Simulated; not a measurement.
Consider the redistribution: `BC[SiH](N)Cl` + `C#C[SiH](C)Cl` → `B[SiH](C)C#C` + `N[SiH](Cl)CCl`.

Program: an electronic-structure code. Geometries: PBE0-D4/def2-TZVP. ΔE: electronic, gas phase. CCSD(T)/CBS adds triple-zeta CCSD(T) − MP2 to the extrapolated MP2 energy (def2 sets, frozen cores). DFT in def2-TZVPP. Each species was taken in one conformer, which may not be the lowest.

| level | ΔE (kJ/mol) | difference from CCSD(T)/CBS |
| --- | --- | --- |
| PBE0-D4 | 218.4 | -3.4 |
| ωB97X-V | 218.1 | -3.7 |
| PBE | 211.7 | -10.1 |
| PBE0 | 218.3 | -3.5 |
| MP2/def2-TZVPP | 234.2 | 12.4 |
| CCSD/def2-TZVPP | 220.9 | -0.9 |
| CCSD(T)/def2-TZVPP | 220.4 | -1.4 |
| HF/CBS(def2) | 225.1 | 3.3 |
| MP2/CBS(def2) | 235.6 | 13.8 |
| CCSD/CBS(def2) | 222.3 | 0.5 |
| CCSD(T)/CBS | 221.8 | 0 |

Largest T1 diagnostic among the species: 0.012.

From PBE to PBE0 (25 % exact exchange), in def2-TZVPP and without D4, ΔE moves by +6.6 kJ/mol.

CCSD(T)/CBS has its own doubt, a few kJ/mol and more with outer-core shells, so smaller differences from it don't rank the levels.

Wall times of runs on species here (10 to 12 atoms): PBE0-D4/def2-TZVPP single point (4 runs), 2.1 to 3.7 s each; CCSD(T)/def2-TZVPP single point (4 runs), 64 s to 2.8 min each. They ran on 4 threads of Arm Neoverse V1 or Arm Neoverse V2 (where recorded). Some hosts were shared, and the program was a development build.
